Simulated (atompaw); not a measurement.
# How hard is this neptunium PAW (atompaw) potential?

```
Element                 : Np (Z = 93)
Generator               : atompaw 4.2.0.5
Type                    : PAW
Functional              : LDA (PW92)
Relativity              : non-relativistic
Frozen core             : [Xe] 4f14 5d10
Valence charge          : 15
Reference configuration : 5f4 6s2 6p6 6d0 7s0 7p0 (charge +3)
Partial waves           : 6s (bound): rc 2.45 bohr; 7s (bound, empty): rc 3.00 bohr; 6p (bound): rc 3.00 bohr; 7p (bound, empty): rc 3.00 bohr; 6d (bound, empty): rc 3.00 bohr; 6d channel at -0.5 Ry: rc 3.00 bohr; 5f (bound): rc 1.65 bohr; 5f channel at 1.4 Ry: rc 3.00 bohr
Local potential         : bessel scheme, radius 2.40 bohr
Core correction         : smooth core density matched at 1.75 bohr
Augmentation charge     : besselshape compensation charge, radius 2.60 bohr; PAW radius 3.00 bohr; waves and projectors: custom rrkj vanderbiltortho
```

The pseudo-atom Hamiltonian at the reference potential is diagonalised in spherical Bessel functions j_l(qr) that vanish at 20 bohr, with q² up to the cutoff. All-electron valence levels (Ry): 6s -4.3444, 7s -1.4308, 6p -3.2850, 7p -1.1390, 6d -1.7503, 5f -2.4638.

Problem. How do the lowest levels (Ry) of each channel move with the cutoff, and are there ghosts?

Solution.

```csv
cutoff (Ry),s #1,s #2,s #3,p #1,p #2,p #3,d #1,f #1,Σ f·Δε (mRy)
8,-4.3420,-1.4305,-0.6923,-3.2830,-1.0729,-0.5553,-1.7430,-0.6758,7168.8
12,-4.3441,-1.4307,-0.6923,-3.2847,-1.1265,-0.5790,-1.7501,-0.6758,7154.5
15,-4.3442,-1.4307,-0.6923,-3.2849,-1.1382,-0.5867,-1.7501,-0.6760,7152.2
21,-4.3444,-1.4308,-0.6924,-3.2850,-1.1386,-0.5870,-1.7503,-1.0470,5667.4
30,-4.3444,-1.4308,-0.6924,-3.2850,-1.1390,-0.5872,-1.7504,-2.2208,972.3
40,-4.3444,-1.4308,-0.6924,-3.2850,-1.1390,-0.5872,-1.7504,-2.4336,120.8
45,-4.3444,-1.4308,-0.6924,-3.2850,-1.1390,-0.5872,-1.7504,-2.4584,21.8
55,-4.3444,-1.4308,-0.6924,-3.2850,-1.1390,-0.5872,-1.7504,-2.4623,6.0
70,-4.3444,-1.4308,-0.6924,-3.2850,-1.1390,-0.5872,-1.7504,-2.4630,3.0
80,-4.3444,-1.4308,-0.6924,-3.2850,-1.1390,-0.5872,-1.7504,-2.4636,0.9
100,-4.3444,-1.4308,-0.6924,-3.2850,-1.1390,-0.5872,-1.7504,-2.4637,0.6
400,-4.3444,-1.4308,-0.6924,-3.2850,-1.1390,-0.5872,-1.7504,-2.4638,0.0
```

Result: no extra level below or beside the all-electron valence levels (s, p, d, f tested); 10 mRy is reached at 50 Ry and 1 mRy at 80 Ry.

The atompaw run behind this took 0.84 s on one thread (processor not recorded). Launch command: `atompaw < Np.input > Np.log`.
